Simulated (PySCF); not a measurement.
## Shieldings and the share of exact exchange

Molecule: SMILES [F][GeH]([F])[SiH3], F₂GeH₄Si.

Geometry:
| atom | x (Å) | y (Å) | z (Å) |
| --- | --- | --- | --- |
| F1 | -1.639 | 1.307 | -1.000 |
| Ge2 | -1.122 | 0.035 | 0.066 |
| F3 | -1.710 | -1.418 | -0.685 |
| Si4 | 1.258 | -0.027 | 0.052 |
| H5 | -1.924 | 0.203 | 1.367 |
| H6 | 1.712 | -1.178 | 0.887 |
| H7 | 1.772 | 1.253 | 0.619 |
| H8 | 1.710 | -0.193 | -1.358 |

GIAO shieldings (ppm, equivalent atoms averaged) in PySCF on the PBE0-D3(BJ)/def2-SVP geometry, basis pcSseg-2, gas phase, non-relativistic:

| functional | exact exchange (%) | σ(F1/F3) | σ(Ge2) | σ(Si4) |
| --- | --- | --- | --- | --- |
| BLYP | 0 | 315.3 | 1171.9 | 417.5 |
| BP86 | 0 | 316.9 | 1178.8 | 429.2 |
| PBE | 0 | 316.2 | 1189.9 | 433.0 |
| B3LYP | 20 | 339.2 | 1233.3 | 429.1 |
| PBE0 | 25 | 345.7 | 1268.2 | 446.5 |
| mPW1PW91 | 25 | 346.2 | 1263.5 | 443.6 |
| HF | 100 | 400.4 | 1483.7 | 477.7 |

(1) Fit each shielding as a line in the percentage of exact exchange.

(2) What does the line predict for BHandHLYP (50 %), and what does the run give?

Results:

(1) σ(F1/F3) = 319.6 + 0.84 x (rms 4.0 ppm); σ(Ge2) = 1181.8 + 3.04 x (rms 7.6 ppm); σ(Si4) = 427.0 + 0.52 x (rms 6.1 ppm). The functionals also differ in their semilocal parts, which the line can't hold; Hartree–Fock has no correlation at all.

(2) σ(F1/F3): 361.6 predicted, 366.8 computed; σ(Ge2): 1333.8 predicted, 1327.6 computed; σ(Si4): 453.0 predicted, 446.1 computed ppm.

Cost: 8 timed runs behind this (inputs of 8 atoms) took 15 to 30 s of wall time each (median 23 s), on one thread of Arm Neoverse V1. Among them: HF/pcSseg-2 NMR shielding, 15 s; PBE0/pcSseg-2 NMR shielding, 23 s; B3LYP/pcSseg-2 NMR shielding, 23 s; BHandHLYP/pcSseg-2 NMR shielding, 23 s; BP86/pcSseg-2 NMR shielding, 30 s; BLYP/pcSseg-2 NMR shielding, 30 s. This isn't a like-for-like benchmark. The hosts were shared, so the times are rough.
